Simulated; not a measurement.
Pa5+, 86 electrons, occupied as [Rn] (the NIST ground configuration). All-electron calculation, non-relativistic Kohn-Sham, LB94 model potential, spin-polarised, spherical densities, point nucleus; relativity is left out, which matters for an element this heavy. Program: a radial shooting solver on a logarithmic mesh with Libxc functionals.

Normalised radial functions P(r) = r R(r), r in bohr:

| r | 5p | 5d | 6s |
|---|---|---|---|
| 0.0009865 | 0.0018 | 0.0000 | 0.0311 |
| 0.001532 | 0.0042 | 0.0000 | 0.0459 |
| 0.002378 | 0.0096 | 0.0001 | 0.0657 |
| 0.003693 | 0.0219 | 0.0005 | 0.0895 |
| 0.005734 | 0.0479 | 0.0017 | 0.1120 |
| 0.008832 | 0.0983 | 0.0056 | 0.1199 |
| 0.01371 | 0.1873 | 0.0183 | 0.0897 |
| 0.02129 | 0.3085 | 0.0545 | -0.0033 |
| 0.03306 | 0.3882 | 0.1435 | -0.1387 |
| 0.05134 | 0.2483 | 0.3099 | -0.1872 |
| 0.07971 | -0.2187 | 0.4771 | 0.0164 |
| 0.1238 | -0.5418 | 0.3438 | 0.2709 |
| 0.1906 | 0.0672 | -0.2837 | 0.0054 |
| 0.296 | 0.7851 | -0.6876 | -0.3826 |
| 0.4596 | -0.2046 | 0.1455 | 0.2007 |
| 0.7137 | -1.3394 | 1.1810 | 0.4678 |
| 1.108 | -0.8007 | 0.9361 | -0.5811 |
| 1.721 | -0.1273 | 0.2431 | -0.9061 |
| 2.672 | -0.0042 | 0.0181 | -0.3077 |
| 4.115 | 0.0000 | 0.0002 | -0.0240 |

5p: eigenvalue -248.51 eV, 3 radial nodes at r = 0.0666, 0.185, 0.434 bohr, <r> = 0.800 bohr, 90 % of the charge inside 1.13 bohr. 5d: eigenvalue -164.60 eV, 2 radial nodes at r = 0.161, 0.437 bohr, <r> = 0.887 bohr, 90 % of the charge inside 1.28 bohr. 6s: eigenvalue -90.407 eV, 5 radial nodes at r = 0.0210, 0.0779, 0.191, 0.415, 0.891 bohr, <r> = 1.61 bohr, 90 % of the charge inside 2.27 bohr.

Cost: the run behind this needed 0.26 s of wall time on one thread (processor not recorded).
